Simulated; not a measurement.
The numbers below are computed, except where a source is named.
Fm2+, 98 electrons, occupied as [Rn] 5f(up 6, down 6) (spins set by hand, not the high-spin state). Code: a radial shooting solver on a logarithmic mesh with Libxc functionals. Model: non-relativistic Kohn-Sham, PBE, spin-polarised, spherical densities, point nucleus; relativity is left out, which matters for an element this heavy.

Normalised radial functions P(r) = r R(r), r in bohr:

r	6s	6p	5f
0.0007817	0.0266	0.0006	0.0000
0.001051	0.0348	0.0010	0.0000
0.001413	0.0451	0.0018	0.0000
0.0019	0.0576	0.0032	0.0000
0.002554	0.0721	0.0055	0.0000
0.003434	0.0880	0.0096	0.0000
0.004617	0.1033	0.0163	0.0000
0.006207	0.1145	0.0272	0.0000
0.008279	0.1158	0.0434	0.0001
0.01113	0.0996	0.0675	0.0003
0.01496	0.0575	0.0991	0.0009
0.02012	-0.0141	0.1341	0.0025
0.02705	-0.1041	0.1597	0.0070
0.03637	-0.1765	0.1527	0.0183
0.04889	-0.1720	0.0859	0.0453
0.06574	-0.0451	-0.0465	0.1023
0.08838	0.1593	-0.1878	0.2069
0.1179	0.2626	-0.2134	0.3573
0.1585	0.0907	-0.0314	0.5180
0.2131	-0.2564	0.2437	0.5696
0.2865	-0.3303	0.2794	0.3705
0.3852	0.0963	-0.0754	-0.1108
0.5178	0.5129	-0.4395	-0.6855
0.6962	0.2576	-0.2884	-1.0425
0.9361	-0.4834	0.3157	-1.0269
1.258	-0.9557	0.8155	-0.7635
1.679	-0.8578	0.8703	-0.4630
2.257	-0.4663	0.5865	-0.2239
3.034	-0.1554	0.2601	-0.0847
4.079	-0.0293	0.0719	-0.0232
5.484	-0.0026	0.0107	-0.0040

6s: eigenvalue -52.043 eV, 5 radial nodes at r = 0.0191, 0.0704, 0.172, 0.366, 0.777 bohr, <r> = 1.52 bohr, 90 % of the charge inside 2.17 bohr. 6p: eigenvalue -35.764 eV, 4 radial nodes at r = 0.0599, 0.164, 0.367, 0.811 bohr, <r> = 1.72 bohr, 90 % of the charge inside 2.49 bohr. 5f: eigenvalue -26.893 eV, 1 radial node at r = 0.363 bohr, <r> = 1.02 bohr, 90 % of the charge inside 1.62 bohr.

The run behind this needed 0.29 s of wall time on one thread (processor not recorded).
